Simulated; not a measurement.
The argon ion Ar15+, 3 electrons, occupied as [He] 3s1 (not the ground configuration).

Method: scalar-relativistic Kohn-Sham, LDA (Slater exchange, Perdew-Wang correlation), spin-polarised, spherical densities, point nucleus; open shells are filled with parallel spins first; computed with a radial shooting solver on a logarithmic mesh with Libxc functionals.

Energy parts (eV):
| part | energy |
|---|---|
| total | -8915.182 |
| kinetic | 8983.811 |
| electron-nucleus | -18322.502 |
| Hartree | 706.595 |
| exchange-correlation | -283.086 |

Orbitals (lengths in bohr, moments of r in powers of bohr; r(max) is where P^2 peaks):
orbital	occ.	eigenvalue (eV)	<r^4>	<r>	r(max)
1s up	1	-3955.869	0.0002383	0.08500	0.05597
1s down	1	-3954.337	0.0002378	0.08498	0.05598
3s up	1	-390.9280	0.8089	0.8132	0.7847
3s down	0	-379.8392	0.8425	0.8205	0.7874

The highest occupied level is 3s up at -390.93 eV. Summed over all electrons, <r^2> = 0.7703 bohr^2, which gives a Langevin (diamagnetic) susceptibility term of -0.61 x 10^-6 cm^3/mol. Spin moment in Bohr magnetons: 1. The density falls to 0.001 e/bohr^3 at r = 1.64 bohr.

The run behind this took 0.05 s of wall time on one thread (processor not recorded).
